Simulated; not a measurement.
Program: an electronic-structure code.

Input file:

```yaml
crystal:
  periodic: [false, false, false]
  atoms:
    - { symbol: B, position_ang: [0.010414, 0.233076, 0.367164] }
    - { symbol: C, position_ang: [0.073635, 0.549808, 1.902503] }
    - { symbol: H, position_ang: [-0.838721, 0.251006, 2.418969] }
    - { symbol: H, position_ang: [0.934323, 0.073298, 2.373747] }
    - { symbol: H, position_ang: [0.190129, 1.630386, 2.034979] }
    - { symbol: F, position_ang: [1.099861, 0.170237, -0.367781] }
    - { symbol: F, position_ang: [-1.130722, 0.238071, -0.296151] }
    - { symbol: O, position_ang: [-0.172297, -2.246012, 0.605188] }
    - { symbol: Si, position_ang: [-0.960536, -3.172908, -0.537384] }
    - { symbol: H, position_ang: [-0.37692, -4.534036, -0.55143] }
    - { symbol: H, position_ang: [-2.399284, -3.283982, -0.21319] }
    - { symbol: H, position_ang: [-0.769531, -2.515421, -1.838108] }
    - { symbol: H, position_ang: [-0.041953, -2.60322, 1.470395] }
basis:
  gaussian: { orbitals: def2-SVP }
hamiltonian:
  xc: hf
neb:
  order_check: false
  images: 9
  f_tol: 0.03
  max_iterations: 8
  spring: 50.0
  final_atoms:
    - { symbol: H, position_ang: [0.19546808, -0.93233771, 2.40533066] }
    - { symbol: H, position_ang: [-1.58129276, -3.07358672, -2.17100608] }
    - { symbol: H, position_ang: [-2.12068247, -2.71686365, 0.16169013] }
    - { symbol: H, position_ang: [-0.442038, -4.34795631, -0.45742198] }
    - { symbol: Si, position_ang: [-1.04719933, -3.04941239, -0.79528534] }
    - { symbol: O, position_ang: [0.16021101, -1.90464456, -0.69467009] }
    - { symbol: F, position_ang: [-0.68978488, 0.21694192, -1.01735445] }
    - { symbol: F, position_ang: [1.50237723, -0.04288713, -0.6341169] }
    - { symbol: H, position_ang: [-0.69366425, 0.55837133, 1.98507284] }
    - { symbol: H, position_ang: [0.79697252, 0.64918015, 2.95403532] }
    - { symbol: H, position_ang: [-0.68771587, -0.03682294, 3.66159975] }
    - { symbol: C, position_ang: [-0.09727282, 0.05968051, 2.75034061] }
    - { symbol: B, position_ang: [0.32301955, -0.58935951, -0.77931347] }
  initial_path: idpp
```

Launched with:

```bash
$ dft run input.yaml --threads 2 --pin off --max-ram 3072MiB --backend cpu --events-out ev --progress --plain --runs-dir out
```

What happens when this is run?

The input was rejected before any iteration.

```
Error: 8 input errors — fix all and re-run
  1. invalid value for `neb.final_atoms`: atom 0 is H but atom 0 of crystal.atoms is B — the final endpoint must list the same atoms in the same order
  2. invalid value for `neb.final_atoms`: atom 1 is H but atom 1 of crystal.atoms is C — the final endpoint must list the same atoms in the same order
  3. invalid value for `neb.final_atoms`: atom 4 is Si but atom 4 of crystal.atoms is H — the final endpoint must list the same atoms in the same order
  4. invalid value for `neb.final_atoms`: atom 5 is O but atom 5 of crystal.atoms is F — the final endpoint must list the same atoms in the same order
  5. invalid value for `neb.final_atoms`: atom 7 is F but atom 7 of crystal.atoms is O — the final endpoint must list the same atoms in the same order
  6. invalid value for `neb.final_atoms`: atom 8 is H but atom 8 of crystal.atoms is Si — the final endpoint must list the same atoms in the same order
  7. invalid value for `neb.final_atoms`: atom 11 is C but atom 11 of crystal.atoms is H — the final endpoint must list the same atoms in the same order
  8. invalid value for `neb.final_atoms`: atom 12 is B but atom 12 of crystal.atoms is H — the final endpoint must list the same atoms in the same order
```

Timing: the run behind this (13 atoms in its input) lasted 0.03 s of wall time on 2 threads of Arm Neoverse V2. The host was shared, and the program was a development build.
